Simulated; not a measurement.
**Molecular dynamics of H$_{6}$O$_{3}$SSi**

input.yaml

```yaml
crystal:
  periodic: [false, false, false]
  atoms:
    - { symbol: Si, position_ang: [-0.1585, -0.4172, -0.1241] }
    - { symbol: S, position_ang: [1.6607, 1.2793, 0.2949] }
    - { symbol: O, position_ang: [-0.2899, -0.8368, -1.6736] }
    - { symbol: O, position_ang: [-1.3917, -0.1603, 0.8988] }
    - { symbol: O, position_ang: [0.6088, -1.6889, 0.5356] }
    - { symbol: H, position_ang: [0.2181, 1.7509, -0.6702] }
    - { symbol: H, position_ang: [-0.5835, 1.2408, -0.9008] }
    - { symbol: H, position_ang: [1.1066, 1.7341, 1.4125] }
    - { symbol: H, position_ang: [0.16, -1.6309, -1.9628] }
    - { symbol: H, position_ang: [-2.0608, 0.493, 0.711] }
    - { symbol: H, position_ang: [0.7302, -1.764, 1.4788] }
magnetization:
  spin_polarized: true
basis:
  gaussian: { orbitals: "6-31G" }
hamiltonian:
  xc: pbe0
  dispersion: d4
md:
  timestep: 0.5
  n_steps: 150
  ensemble: nve
  temperature: 300.0
  initial_velocities: maxwell_boltzmann
  seed: 397367
```

Command:

```bash
$ dft run input.yaml --threads 1 --pin off --max-ram 2048MiB --backend cpu --events-out ev --progress --plain --runs-dir out
```

It starts from a rough guess of a transition structure, not a stationary point.

Output, in part (step lines, the closing report, with atoms numbered from 0):

```
md step     0: t =     0.00 fs  T =   300.0 K  F+E_penalty+E_count = -24933.40150172 eV  E_kin = 0.349002 eV  conserved = -24933.05249972 eV  (29 SCF iters)
[... lines left out ...]
Total energy: -24935.34730334 eV, -916.3571116123 hartree
Atom 0 at     0.168707    -0.624403     0.102418 Å, force    -0.310017     2.127591     0.370891 eV/Å
Atom 1 at     1.637070     1.134568     0.406763 Å, force     0.013788    -1.458548     0.088225 eV/Å
Atom 2 at    -0.348087    -0.551474    -1.537252 Å, force     1.444693    -1.269203    -0.564402 eV/Å
Atom 3 at    -1.251111     0.260851     0.668650 Å, force    -0.320611    -1.775242     0.388461 eV/Å
Atom 4 at     0.742908    -2.169378     0.612797 Å, force     0.201238     0.161102     1.042769 eV/Å
Atom 5 at    -6.015451     5.325837    -4.716392 Å, force     0.829460     3.071795     1.454002 eV/Å
Atom 6 at    -6.174126     4.738212    -4.994526 Å, force    -0.829426    -3.071836    -1.453965 eV/Å
Atom 7 at     0.585904     1.984123     0.433656 Å, force    -0.396741     0.405275     0.004420 eV/Å
Atom 8 at     0.341491    -0.798951    -2.206156 Å, force    -0.818111     0.184908     0.198466 eV/Å
Atom 9 at    -2.149589    -0.142044     0.479595 Å, force     1.135120     0.602616     0.153285 eV/Å
Atom 10 at     1.180821    -2.493952     1.466722 Å, force    -0.949393     1.021542    -1.682151 eV/Å
Dipole moment:    -0.061119    -0.552997     0.124853 e Å
```

The steps, from the saved trajectory:

```json
{"time (fs)": "0.0", "T (K)": "300", "potential energy less start (eV)": "0.000", "conserved less start (meV/atom)": "0.00"}
{"time (fs)": "2.5", "T (K)": "544", "potential energy less start (eV)": "-0.284", "conserved less start (meV/atom)": "-0.02"}
{"time (fs)": "5.0", "T (K)": "810", "potential energy less start (eV)": "-0.593", "conserved less start (meV/atom)": "0.07"}
{"time (fs)": "7.5", "T (K)": "1322", "potential energy less start (eV)": "-1.194", "conserved less start (meV/atom)": "-0.43"}
{"time (fs)": "10.0", "T (K)": "1428", "potential energy less start (eV)": "-1.310", "conserved less start (meV/atom)": "0.12"}
{"time (fs)": "12.5", "T (K)": "1738", "potential energy less start (eV)": "-1.679", "conserved less start (meV/atom)": "-0.52"}
{"time (fs)": "15.0", "T (K)": "1789", "potential energy less start (eV)": "-1.737", "conserved less start (meV/atom)": "-0.41"}
{"time (fs)": "17.5", "T (K)": "1676", "potential energy less start (eV)": "-1.600", "conserved less start (meV/atom)": "0.11"}
{"time (fs)": "20.0", "T (K)": "1911", "potential energy less start (eV)": "-1.879", "conserved less start (meV/atom)": "-0.47"}
{"time (fs)": "22.5", "T (K)": "1920", "potential energy less start (eV)": "-1.886", "conserved less start (meV/atom)": "-0.14"}
{"time (fs)": "25.0", "T (K)": "1927", "potential energy less start (eV)": "-1.892", "conserved less start (meV/atom)": "0.05"}
{"time (fs)": "27.5", "T (K)": "2115", "potential energy less start (eV)": "-2.115", "conserved less start (meV/atom)": "-0.28"}
{"time (fs)": "30.0", "T (K)": "2084", "potential energy less start (eV)": "-2.075", "conserved less start (meV/atom)": "0.05"}
{"time (fs)": "32.5", "T (K)": "2068", "potential energy less start (eV)": "-2.055", "conserved less start (meV/atom)": "0.11"}
{"time (fs)": "35.0", "T (K)": "2291", "potential energy less start (eV)": "-2.320", "conserved less start (meV/atom)": "-0.31"}
{"time (fs)": "37.5", "T (K)": "2227", "potential energy less start (eV)": "-2.239", "conserved less start (meV/atom)": "0.24"}
{"time (fs)": "40.0", "T (K)": "2254", "potential energy less start (eV)": "-2.274", "conserved less start (meV/atom)": "-0.01"}
{"time (fs)": "42.5", "T (K)": "2300", "potential energy less start (eV)": "-2.329", "conserved less start (meV/atom)": "-0.24"}
{"time (fs)": "45.0", "T (K)": "2075", "potential energy less start (eV)": "-2.060", "conserved less start (meV/atom)": "0.46"}
{"time (fs)": "47.5", "T (K)": "2081", "potential energy less start (eV)": "-2.073", "conserved less start (meV/atom)": "-0.16"}
{"time (fs)": "50.0", "T (K)": "1963", "potential energy less start (eV)": "-1.936", "conserved less start (meV/atom)": "-0.03"}
{"time (fs)": "52.5", "T (K)": "1926", "potential energy less start (eV)": "-1.888", "conserved less start (meV/atom)": "0.35"}
{"time (fs)": "55.0", "T (K)": "2038", "potential energy less start (eV)": "-2.025", "conserved less start (meV/atom)": "-0.25"}
{"time (fs)": "57.5", "T (K)": "1931", "potential energy less start (eV)": "-1.896", "conserved less start (meV/atom)": "0.05"}
{"time (fs)": "60.0", "T (K)": "1965", "potential energy less start (eV)": "-1.935", "conserved less start (meV/atom)": "0.19"}
{"time (fs)": "62.5", "T (K)": "1947", "potential energy less start (eV)": "-1.918", "conserved less start (meV/atom)": "-0.19"}
{"time (fs)": "65.0", "T (K)": "1796", "potential energy less start (eV)": "-1.739", "conserved less start (meV/atom)": "0.06"}
{"time (fs)": "67.5", "T (K)": "1830", "potential energy less start (eV)": "-1.778", "conserved less start (meV/atom)": "0.18"}
{"time (fs)": "70.0", "T (K)": "1919", "potential energy less start (eV)": "-1.885", "conserved less start (meV/atom)": "-0.16"}
{"time (fs)": "72.5", "T (K)": "1957", "potential energy less start (eV)": "-1.928", "conserved less start (meV/atom)": "-0.04"}
{"time (fs)": "75.0", "T (K)": "1973", "potential energy less start (eV)": "-1.946", "conserved less start (meV/atom)": "0.07"}
```

The run went to its last step. The conserved energy stayed within 0.56 meV per atom of its start (net change 0.066 meV per atom), so the integration is sound. The system heated up, since it started high on the potential surface and ran downhill. A run of 0.075 ps of so small a system gives no equilibrium averages. The orbitals stay closed-shell, which can raise the energy where a bond breaks towards radicals; this wasn't checked here. Limits of this set-up: no polarisation functions.

The step under study would form Si1–H7, S2–H6 and break Si1–S2, H6–H7. These pairs go: Si1–H7 1.88 → 9.75 Å, S2–H6 1.80 → 10.12 Å, Si1–S2 2.52 → 2.31 Å, H6–H7 0.98 → 0.67 Å. In the last frame they stand as before the step (other bonds may differ from the relaxed reactants and products). It ends as H2 + H4O3SSi. Pairs count as bonded within 1.25 times the sum of covalent radii (0.12 Å more for H–H).

Last frame:

```xyz
11
Properties=species:S:1:pos:R:3
Si 0.169 -0.624 0.102
S 1.637 1.135 0.407
O -0.348 -0.551 -1.537
O -1.251 0.261 0.669
O 0.743 -2.169 0.613
H -6.016 5.326 -4.716
H -6.174 4.738 -4.995
H 0.586 1.984 0.434
H 0.342 -0.799 -2.206
H -2.150 -0.142 0.480
H 1.181 -2.494 1.467
```

Time of the run: 14 min on 1 thread of Arm Neoverse V2, on a shared host, peak memory 0.21 GiB.
